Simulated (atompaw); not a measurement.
Before and after: PAW (atompaw) potential for Np (Z = 93)

```json
{
  "Element": "neptunium (Np)",
  "Generator": "atompaw 4.2.0.5",
  "Type": "PAW",
  "Functional": "PBE",
  "Relativity": "scalar-relativistic",
  "Frozen core": "[Xe] 4f14 5d10",
  "Valence charge": "15",
  "Reference configuration": "5f4 6s2 6p6 6d1 7s1.5 7p0 (charge +0.5)",
  "Partial waves": "6s (bound); 7s (bound); 6p (bound); 7p (bound, empty); 6d (bound); 6d channel at 0.85 Ry; 5f (bound); 5f channel at 1.65 Ry",
  "Local potential": "ultrasoft scheme with l = 4 at 0 Ry, radius 2.25 bohr",
  "Core correction": "smooth core density matched at 1.80 bohr",
  "Augmentation charge": "besselshape compensation charge, radius 2.35 bohr; PAW radius 3.00 bohr; waves and projectors: bloechl"
}
```

All-electron outer shells of the reference configuration (PBE, scalar-relativistic, ld1.x):

| shell | level (eV) | outermost node (bohr) | outermost maximum (bohr) |
| --- | --- | --- | --- |
| 5p | -220.30 | 0.40 | 0.69 |
| 5d | -107.60 | 0.42 | 0.78 |
| 6s | -52.91 | 0.76 | 1.32 |
| 6p | -26.95 | 0.87 | 1.58 |
| 5f | -7.21 | 0.43 | 1.02 |
| 7s | -6.79 | 1.71 | 3.34 |
| 6d | -4.97 | 1.05 | 2.32 |
| 7p | -3.16 | 2.16 | 4.62 |

Change: local potential ultrasoft scheme with l = 4 at 0 Ry, radius 2.94 bohr.

Cutoffs: the cutoffs (Ry, on a coarse ladder) from which the occupation-weighted sum of valence levels, in a spherical-Bessel basis at the reference potential, stays within 10 and 1 mRy of its value at 400 Ry; they do not see the model core or the augmentation charge, which bear on the density cutoff.

Question: What does the change do?

Answer: The potential gets softer (35 Ry and 45 Ry → 25 Ry and 35 Ry); the range in which the s phases agree widens (upper end 1.2 → 2.9); the range in which the p phases agree widens (upper end 3.3 → at the end of the scan); neither file shows a bound ghost.

```csv
quantity,base,changed
"cutoff, loose",35 Ry,25 Ry
"cutoff, tight",45 Ry,35 Ry
loose cutoff by channel (10 mRy a level),"s 18 Ry, p 18 Ry, d 15 Ry, f 25 Ry","s 10 Ry, p 12 Ry, d 8 Ry, f 21 Ry"
bound ghosts,none,none
s: phases at 3.02 bohr within 0.05 rad from the reference energy up to (Ry; the scan ends near 5),1.2,2.9
p: phases at 3.02 bohr within 0.05 rad from the reference energy up to (Ry; the scan ends near 5),3.3,to the end of the scan
d: phases at 3.02 bohr within 0.05 rad from the reference energy up to (Ry; the scan ends near 5),2.9,3.1
f: phases at 3.02 bohr within 0.05 rad from the reference energy up to (Ry; the scan ends near 5),to the end of the scan,5.0
lowest overlap eigenvalue by channel,"s 0.29, p 0.52, d 0.65, f 1.00","s 0.39, p 0.54, d 0.74, f 1.00"
```

 The cutoffs see the waves, projectors and local potential, not the compensation charge or the core.

Run times: of two timed runs behind this, the shorter needed 15 s of wall time and the longer 17 s, on one thread (processor not recorded).
